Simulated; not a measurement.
The numbers below are computed, except where a source is named.
Problem. Bh2+, configuration [Rn] 5f14 6d3 7s1 7p1 (not the ground configuration). Code: a radial shooting solver on a logarithmic mesh with Libxc functionals. Model: scalar-relativistic Kohn-Sham, exchange-only PBE, spin-unpolarised, spherical densities, point nucleus. Some entries of the table are withheld. Estimate them.

orbital,occ.,eigenvalue (eV),<r^2> (bohr^2)
1s,2,-170818.5,0.0001632
2s,2,-34027.85,0.002391
2p,6,-26228.13,0.002397
3s,2,-9007.514,0.01549
3p,6,-6915.222,0.01808
3d,10,-5548.734,0.01533
4s,2,-2514.842,0.06955
4p,6,-1838.038,0.08633
4d,10,(1),0.09309
4f,14,-815.5014,0.08549
5s,2,(2),0.2741
5p,6,-411.7364,0.3642
5d,10,-226.8890,(3)
6s,2,-119.7436,1.221
6p,6,-64.7249,1.945
5f,14,(4),(5)
7s,1,-24.0381,7.113
6d,3,-23.3184,4.240
7p,1,-14.3205,13.18
7d,0,-7.2509,32.12

Solution. 
(1) 4d eigenvalue (eV): -1317.415
(2) 5s eigenvalue (eV): -633.1060
(3) 5d <r^2> (bohr^2): 0.4777
(4) 5f eigenvalue (eV): -57.5301
(5) 5f <r^2> (bohr^2): 0.8088

Timing: the run behind this took 0.22 s on one thread of AMD EPYC 7R43. The host was shared, so the time is rough.
